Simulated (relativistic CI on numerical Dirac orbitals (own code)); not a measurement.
## Radial parameters of Cm XIV

Computed by Dirac-Coulomb-Breit CI, separate exchange-only KLI orbitals for each configuration, a model potential for QED, unscaled Slater integrals (own radial code, finite nucleus).

Slater integrals F^k, G^k are unscaled and averaged over j, outside the closed core [Xe] 4f14 5d10; ζ comes from projecting the Hamiltonian with its Breit term on Σ l·s of the shell.

- 5f.6s2.6p2: ζ(5f) = 4337.5, F^2(6p,6p) = 80535, F^2(5f,6p) = 74951, G^2(5f,6p) = 39788, G^4(5f,6p) = 31989, ζ(6p) = 112200 cm⁻¹; <r>(5f) = 0.9467, <r^2>(5f) = 1.024, <r>(6p) = 1.336, <r^2>(6p) = 1.982 (bohr units).
- 6s2.6p3: F^2(6p,6p) = 80995, ζ(6p) = 114170 cm⁻¹; <r>(6p) = 1.328, <r^2>(6p) = 1.958 (bohr units).
- 5f2.6s2.6p: F^2(5f,5f) = 107630, F^4(5f,5f) = 72324, F^6(5f,5f) = 53906, ζ(5f) = 4124.2, F^2(5f,6p) = 74656, G^2(5f,6p) = 40095, G^4(5f,6p) = 32143, ζ(6p) = 110250 cm⁻¹; <r>(5f) = 0.9554, <r^2>(5f) = 1.043, <r>(6p) = 1.343, <r^2>(6p) = 2.004 (bohr units).

Averages of the first 10 configurations, taken without configuration mixing, which lowers the lowest level and can move excited configurations by several eV; other configurations of the list can lie among them:

```csv
Configuration,Parity,States,Average energy above the lowest level (eV)
5f.6s2.6p2,odd,210,29.6
6s2.6p3,odd,20,33.4
5f2.6s2.6p,odd,546,27.5
5f.6s.6p3,even,560,70.4
5f.6s2.6p.6d,even,840,78.5
5f3.6s.6p,even,4368,64.2
6s.6p4,even,30,76.1
5f2.6s.6p2,even,2730,66.5
5f2.6s2.6d,even,910,76.0
6s2.6p2.6d,even,150,82.7
```

The run behind this took 4.5 s of wall time on one thread of Intel Xeon Platinum 8488C (Sapphire Rapids). The host was shared with other jobs, which can slow a run.
